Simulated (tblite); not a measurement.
Calculated harmonic vibrations of the isolated species, GFN2-xTB (tblite), most abundant isotopes, no scaling. Errors from tens to a few hundred cm⁻¹ against measured bands are possible. Modes of hydrogen on silicon can be 10 to 20 % off. One conformer each. Thermal functions are those of the rigid rotor and harmonic oscillator, without mixing of conformers.

Problem. Order these by their heat capacity Cp at 298.15 K, highest first (J/(mol K)).
A. `[H]/N=C\C1=C[SiH2]S1`
B. `CCCN[C@H]1C=CC[SiH2]1`
C. `C=C/C(=C\CF)C(=C)CC`
D. `CC(C)C1=CC=C[C@]1(C)F`
E. `CC1=C[C@@H]2C[C@@](C)(CF)[C@H]12`
F. `C=C(C)/C=C\C(=O)CC[SiH3]`
G. `CC1=C[C@@H]2C[C@H](CCF)[C@H]12`

Solution. F (203.7), C (186.8), B (183.2), D (179.8), E (170.1), G (164.8), A (117.4).

```tsv
SMILES	atoms	mass (u)	symmetry number	modes under 300 cm⁻¹	ZPE (kJ/mol)	S translation (J/(mol K))	S rotation	S vibration	S	Cp
C=C(C)/C=C\C(=O)CC[SiH3]	24	154.08	1	9	501.1	171.7	127.7	171.2	470.6	203.7
C=C/C(=C\CF)C(=C)CC	23	140.10	1	9	501.5	170.5	126.5	163.9	461.0	186.8
CCCN[C@H]1C=CC[SiH2]1	24	141.10	1	7	532.1	170.6	125.4	139.8	435.7	183.2
CC(C)C1=CC=C[C@]1(C)F	23	140.10	1	9	509.3	170.5	123.3	130.7	424.5	179.8
CC1=C[C@@H]2C[C@@](C)(CF)[C@H]12	23	140.10	1	7	511.8	170.5	123.3	118.4	412.2	170.1
CC1=C[C@@H]2C[C@H](CCF)[C@H]12	23	140.10	1	7	514.0	170.5	124.4	118.8	413.7	164.8
[H]/N=C\C1=C[SiH2]S1	11	114.99	1	3	182.3	168.0	115.7	66.1	349.8	117.4
```

Entropies and Cp are for 298.15 K and 1 bar.

Timing: 7 timed runs behind this (GFN2-xTB harmonic vibrations; inputs of 11 to 24 atoms) took 0.52 to 4.4 s of wall time each (median 1.6 s), on one thread of various Arm Neoverse and Intel Xeon processors. The hosts were shared with other jobs, which can slow a run.
